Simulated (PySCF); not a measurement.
Structure with atom numbers: `[CH:1]#[C:2][C@@H:3]1[C@H:4]([C:5]#[N:6])[C@H:7]1[CH:8]([F:9])[F:10]`. Hydrogens are named by the atom that carries them.

Geometry: GFN2-xTB; GIAO shifts from PySCF 2.14.0 with density-fitted response routines, gas phase, non-relativistic, averaged over equivalent atoms.

At revPBE/cc-pVDZ (165 basis functions, 63 s wall time on 1 thread of an Arm Neoverse N1, shared host):
```
atoms  δ (ppm)
   C8    115.3
   C5    105.9
   C2     74.2
   C1     67.2
   C7     37.5
   C3     17.5
   C4     11.9
   N6    265.7
  F10   -138.5
   F9   -157.7
H(C8)     6.53
H(C3)     1.81
H(C4)     1.80
H(C7)     1.61
H(C1)     1.22
```

Chemical shifts δ = σref − σ; ¹³C (195.00 ppm) and ¹H (31.77 ppm) against TMS; NH3 for ¹⁵N (271.78 ppm); ¹⁹F (166.27 ppm) against CFCl3, all at this level.

Q: What do these become at PBE0/pcSseg-1?

A: 
```
atoms  δ at PBE0/pcSseg-1  change
   C8               118.5    +3.2
   C5               122.1   +16.2
   C2                83.5    +9.3
   C1                78.7   +11.5
   C7                35.4    -2.1
   C3                14.7    -2.8
   C4                 9.1    -2.8
   N6               302.3   +36.6
  F10              -134.3    +4.2
   F9              -155.2    +2.5
H(C8)                6.52   -0.01
H(C3)                1.97   +0.16
H(C4)                1.99   +0.19
H(C7)                1.73   +0.12
H(C1)                1.64   +0.42
```

Referencing at the same level of theory: ¹³C (σ = 186.93 ppm), ¹H (σ = 31.72 ppm) vs TMS; NH3 for ¹⁵N (σ = 267.73 ppm); ¹⁹F (σ = 170.95 ppm) vs CFCl3.

The largest change is at N6 (nitrile nitrogen). Cost: 195 basis functions, of the order of 120 core-seconds. The order of the carbon signals changes between the two levels.

Unscaled 19F shifts against computed CFCl3 carry errors that often reach 10 to 50 ppm. Experimental scales use liquid or dissolved standards, which lie at an offset from isolated NH3 (liquid NH3: subtract about 20 ppm). Unscaled 15N shifts of sp2 nitrogen come out 20 to 40 ppm too high even then.
